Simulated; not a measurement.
Reaction (formal exchange of groups at the Si–C bond): `CC[SiH2]SC` + `FI` → `CS[SiH2]I` + `CCF`

Isolated molecules relaxed with PBE0-D4/def2-TZVP; ΔE leaves out vibrations. CCSD(T)/CBS adds triple-zeta CCSD(T) − MP2 to the extrapolated MP2 energy (def2 sets, frozen cores). Functionals use def2-TZVPP. def2 core potentials past Kr. For I outer-core shells are correlated without core-valence functions, which leaves a few kJ/mol of doubt a bond. Each species was taken in one conformer, which may not be the lowest.

`CC[SiH2]SC`:

```xyz
15

C     0.360    1.536    1.327
C    -0.765    0.598    0.904
Si   -0.895    0.355   -0.950
S     0.899   -0.405   -1.814
C     0.967   -2.023   -0.991
H     0.409    1.640    2.414
H     0.222    2.535    0.906
H     1.330    1.171    0.981
H    -1.736    0.972    1.248
H    -0.645   -0.386    1.373
H    -1.120    1.653   -1.639
H    -2.023   -0.575   -1.246
H     0.054   -2.591   -1.169
H     1.807   -2.564   -1.426
H     1.136   -1.917    0.080
```

`FI`:

Z-matrix (Å, degrees):
```
F
I 1 1.904
```

`CS[SiH2]I`:

```xyz
9

C    -0.162    0.399   -1.480
S     0.544   -1.067   -0.675
Si    0.393   -0.479    1.344
I    -1.928   -0.141    2.056
H    -0.114    0.217   -2.553
H     0.414    1.292   -1.243
H    -1.203    0.533   -1.185
H     0.983   -1.570    2.151
H     1.072    0.817    1.586
```

`CCF`:

Z-matrix (Å, degrees):
```
C
C 1 1.504
H 1 1.092 2 110.8
H 1 1.093 2 109.9 3 119.7
H 1 1.091 2 110.8 3 -120.6
F 2 1.386 1 110.1 3 60.3
H 2 1.094 1 111.6 3 179.4
H 2 1.094 1 111.6 3 -58.8
```

CCSD(T)/CBS gives -178.5 kJ/mol.

Another level gave -182.9 kJ/mol. Which?
A. ωB97M-V/def2-TZVPP
B. r2SCAN-D4/def2-TZVPP
C. MP2/def2-TZVPP
D. PBE-D4/def2-TZVPP

B. r2SCAN-D4 -182.9, ωB97M-V -174.8, MP2/def2-TZVPP -195.8, PBE-D4 -169.8 kJ/mol.

Largest T1 diagnostic among the species: 0.012.

In def2-TZVPP, CCSD(T) changes the Hartree–Fock value by +26.0 kJ/mol (the triples alone add +3.2 kJ/mol) and MP2 changes it by +12.6 kJ/mol. The D4 term adds +3.3 kJ/mol with B3LYP and +2.3 kJ/mol with PBE0; it sums over pairs of atoms, weighted by their polarisabilities, and B3LYP, whose exchange is more repulsive, gets the larger term.

B3LYP here is the variant with VWN-RPA as its local correlation; programs differ in this.

CCSD(T)/CBS has its own doubt, a few kJ/mol and more with outer-core shells, so smaller differences from it don't rank the levels.

Wall-clock times of runs on species here (2 to 15 atoms): PBE0-D4/def2-TZVPP single point (4 runs), 0.76 to 3.2 s each on 2 to 4 threads, plus one NVIDIA H100 GPU for one of the runs; r2SCAN-D4/def2-TZVPP single point (4 runs), 1.2 to 4.3 s each on 2 to 4 threads, plus one NVIDIA H100 GPU for one of the runs; CCSD(T)/def2-TZVPP single point (4 runs), 3.1 to 93 s each on 2 to 4 threads, plus one NVIDIA H100 GPU for one of the runs; PBE0-D4/def2-TZVP vibrational analysis (3 runs), 11 s to 2.2 min each on 2 to 4 threads. The processor was AMD EPYC 7R13 (where recorded). Some hosts and some GPUs were shared with other jobs. The program was a development build.
